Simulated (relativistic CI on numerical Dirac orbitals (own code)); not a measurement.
## Radial parameters of Lr⁷⁸⁺

These numbers are calculated, not measured: Dirac-Coulomb-Breit CI, separate exchange-only KLI orbitals for each configuration, model QED (radiative potential, 1s self-energy scaled to tabulated hydrogen-like ionisation energies), unscaled Slater integrals (own radial code, finite nucleus).

Slater integrals F^k, G^k are unscaled and averaged over j, outside the closed core [Ne]; ζ comes from projecting the Hamiltonian with its Breit term on Σ l·s of the shell.

- 3s²3p⁶3d⁷: F^2(3d,3d) = 893140, F^4(3d,3d) = 576580, ζ(3d) = 1.0655e+06 cm⁻¹; <r>(3d) = 0.1141, <r^2>(3d) = 0.01509 (bohr units).
- 3s²3p⁵3d⁸: ζ(3p) = 9.3171e+06, F^2(3d,3d) = 892460, F^4(3d,3d) = 576110, F^2(3p,3d) = 782120, G^1(3p,3d) = 837030, G^3(3p,3d) = 554920, ζ(3d) = 1.0604e+06 cm⁻¹; <r>(3p) = 0.1239, <r^2>(3p) = 0.018, <r>(3d) = 0.1142, <r^2>(3d) = 0.01511 (bohr units).
- 3s²3p⁴3d⁹: F^2(3p,3p) = 766030, ζ(3p) = 9.317e+06, F^2(3p,3d) = 781810, G^1(3p,3d) = 837100, G^3(3p,3d) = 554840, ζ(3d) = 1.0554e+06 cm⁻¹; <r>(3p) = 0.124, <r^2>(3p) = 0.01801, <r>(3d) = 0.1142, <r^2>(3d) = 0.01514 (bohr units).

Give the Racah parameters of the d shell in 3s²3p⁶3d⁷.

B = F²/49 − 5F⁴/441 = 11690 cm⁻¹ and C = 35F⁴/441 = 45760 cm⁻¹.

Averages of the first 10 configurations, taken without configuration mixing, which lowers the lowest level and can move excited configurations by several eV; other configurations of the list can lie among them:

```csv
Configuration,Parity,States,Average energy above the lowest level (eV)
3s²3p⁶3d⁷,even,120,415.2
3s²3p⁵3d⁸,odd,270,1751.1
3s²3p⁴3d⁹,even,150,3099.6
3s3p⁶3d⁸,even,90,3316.1
3p⁶3d⁹,even,10,6234.2
3s3p⁵3d⁹,odd,120,4649.2
3s²3p⁶3d⁶4s,even,420,4184.0
3s²3p⁶3d⁶4p,odd,1260,4782.0
3s²3p⁴3d⁸4s,even,1350,6842.1
3s²3p⁶3d⁶4d,even,2100,5299.1
```

Timing: the calculation behind this took 2 s (wall time) on one thread (processor not recorded).
